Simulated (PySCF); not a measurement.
Al2(mu-Br)2(H)4 (Al₂Br₂H₄), SMILES [Br][AlH2].[Br][AlH2] (of the two monomers; the molecule is their bridged dimer), neutral, multiplicity 1. Atoms are numbered in the order given.

```xyz
8

Al     1.7087     0.0000    -0.0048
Al    -1.7087     0.0000    -0.0048
Br     0.0000     1.7878     0.0022
H      2.4077     0.0000     1.4091
H      2.3956     0.0000    -1.4246
Br     0.0000    -1.7878     0.0022
H     -2.4077     0.0000     1.4091
H     -2.3956     0.0000    -1.4246
```

Geometry: PBE0-D3(BJ)/def2-SVP. The isomer is the one that the SMILES or the coordinates give; other isomers of the formula were not compared.

Level of theory: C-PCM-ωB97X/def2-SVP in PySCF.

The values are the electrostatic part of the solvation free energy, E(continuum) − E(gas) at the gas-phase geometry, in a cavity of scaled van der Waals radii (PySCF's table); cavitation and dispersion terms are not included. A continuum can't describe solvent molecules that bind to the metal. In vacuum the orbital gap is 11.52 eV. The dipole moment in vacuum is 0.00 D.

```csv
solvent,ε,ΔG(elec) (kcal/mol),dipole (D),gap (eV)
water,78.36,-4.1,0.00,11.77
chlorobenzene,5.70,-3.4,0.00,11.73
dimethylsulfoxide,46.83,-4.1,0.00,11.77
```
